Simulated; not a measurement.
Reactions of C3H9PSi (`P[SiH2]C1CC1`).

Isolated molecules relaxed with PBE0-D4/def2-TZVP; ΔE leaves out vibrations. CBS: MP2 limit from def2 TZ/QZ plus the TZ coupled-cluster correction, frozen cores. This one scheme is used for every species. Functionals use def2-TZVPP. For Ge outer-core shells are correlated without core-valence functions, which leaves a few kJ/mol of doubt a bond. Scalar relativity is left out up to krypton. One conformer a species, not always the lowest.

| reaction | PBE-D4 (eV) | ωB97X-V (eV) | r2SCAN-D4 (eV) | B2PLYP (eV) | CCSD(T)/CBS(def2) (eV) |
| --- | --- | --- | --- | --- | --- |
| `P[SiH2]C1CC1` + H₂O → `OC1CC1` + `[SiH3]P` | 0.83 | 0.78 | 0.83 | 0.81 | 0.95 |
| `P[SiH2]C1CC1` + `C[SiH2]O` → `C[SiH2]OP` + `[SiH3]C1CC1` | 0.48 | 0.31 | 0.42 | 0.30 | 0.37 |
| `P[SiH2]C1CC1` + `C[SiH2]C[SiH3]` → `[SiH3]C[SiH2]P` + `C[SiH2]C1CC1` | 0.01 | 0.01 | 0.01 | 0.00 | 0.01 |
| `P[SiH2]C1CC1` + `C[SiH2][GeH2][CH3]` → `[CH3][GeH2][SiH2]P` + `C[SiH2]C1CC1` | -0.03 | -0.03 | -0.03 | -0.03 | -0.04 |
| `P[SiH2]C1CC1` + NH₃ → `N[SiH2]P` + `C1CC1` | -0.31 | -0.40 | -0.38 | -0.43 | -0.35 |
| `P[SiH2]C1CC1` + `[NH2][ZnH]` → `P[NH][ZnH]` + `[SiH3]C1CC1` | 0.50 | 0.36 | 0.45 | 0.34 | 0.40 |
| `P[SiH2]C1CC1` + CH₃OH → `CO[SiH2]P` + `C1CC1` | -0.79 | -0.90 | -0.89 | -0.94 | -0.86 |
| `P[SiH2]C1CC1` + `C#C[SiH2]O` → `O[SiH2][SiH2]P` + `C#CC1CC1` | 0.39 | 0.55 | 0.53 | 0.61 | 0.64 |
| `P[SiH2]C1CC1` + HCl → `P[SiH2]Cl` + `C1CC1` | -0.90 | -0.94 | -0.95 | -0.98 | -0.91 |
| `P[SiH2]C1CC1` + `CCN[SiH3]` → `CCN([SiH3])P` + `[SiH3]C1CC1` | 0.46 | 0.34 | 0.44 | 0.37 | 0.36 |

Largest T1 diagnostic: 0.016, for `[NH2][ZnH]`.

Wall times of runs on species here (2 to 15 atoms): PBE-D4/def2-TZVPP single point (26 runs), 0.25 to 17 s each on 2 to 4 threads, plus one NVIDIA H100 GPU for 2 of the runs; PBE0-D4/def2-TZVP vibrational analysis (18 runs), 0.8 s to 5 min each on 2 to 4 threads. They ran on various AMD EPYC, Arm Neoverse and Intel Xeon processors (where recorded). Some hosts and some GPUs were shared with other jobs. The program was a development build.
